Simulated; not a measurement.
Consider the redistribution: `CC#[C][GeH2][NH2]` + `N[Si](F)(F)[SiH3]` → `[NH2][GeH2][Si](N)(F)F` + `CC#C[SiH3]`.

Program: an electronic-structure code. Geometries: PBE0-D4/def2-TZVP. ΔE: electronic, gas phase. CCSD(T)/CBS is the MP2 limit (def2-TZVPP, def2-QZVPP) plus CCSD(T) − MP2 in def2-TZVPP, frozen cores. DFT in def2-TZVPP. B3LYP here is the variant with VWN-RPA as its local correlation; programs differ in this. For Ge outer-core shells are correlated without core-valence functions, which leaves a few kJ/mol of doubt a bond. Scalar relativity is left out up to krypton. Each species was taken in one conformer, which may not be the lowest.

```json
{"level": "PBE0-D4", "ΔE (kJ/mol)": "-24.6", "difference from CCSD(T)/CBS": "-0.1"}
{"level": "B2PLYP", "ΔE (kJ/mol)": "-25.4", "difference from CCSD(T)/CBS": "-0.9"}
{"level": "r2SCAN", "ΔE (kJ/mol)": "-26.9", "difference from CCSD(T)/CBS": "-2.4"}
{"level": "PBE0", "ΔE (kJ/mol)": "-23.6", "difference from CCSD(T)/CBS": "0.9"}
{"level": "B3LYP", "ΔE (kJ/mol)": "-27.8", "difference from CCSD(T)/CBS": "-3.3"}
{"level": "HF/def2-TZVPP", "ΔE (kJ/mol)": "-21.6", "difference from CCSD(T)/CBS": "2.9"}
{"level": "CCSD/def2-TZVPP", "ΔE (kJ/mol)": "-20.0", "difference from CCSD(T)/CBS": "4.5"}
{"level": "CCSD(T)/def2-TZVPP", "ΔE (kJ/mol)": "-19.4", "difference from CCSD(T)/CBS": "5.1"}
{"level": "SCS-MP2/def2-QZVPP", "ΔE (kJ/mol)": "-24.1", "difference from CCSD(T)/CBS": "0.4"}
{"level": "CCSD/CBS(def2)", "ΔE (kJ/mol)": "-25.1", "difference from CCSD(T)/CBS": "-0.6"}
{"level": "CCSD(T)/CBS", "ΔE (kJ/mol)": "-24.5", "difference from CCSD(T)/CBS": "0"}
```

Largest T1 diagnostic among the species: 0.012.

CCSD(T)/CBS has its own doubt, a few kJ/mol and more with outer-core shells, so smaller differences from it don't rank the levels.

Wall-clock times of runs on species here (10 to 12 atoms): PBE0-D4/def2-TZVPP single point (4 runs), 2.3 to 6 s each on 2 to 4 threads, plus one NVIDIA H100 GPU for one of the runs; PBE0-D4/def2-TZVP vibrational analysis (2 runs), 2 to 2.7 min each on 2 to 4 threads. They ran on various AMD EPYC, Arm Neoverse and Intel Xeon processors. The hosts and some GPUs were shared, so the times are rough. The program was a development build.
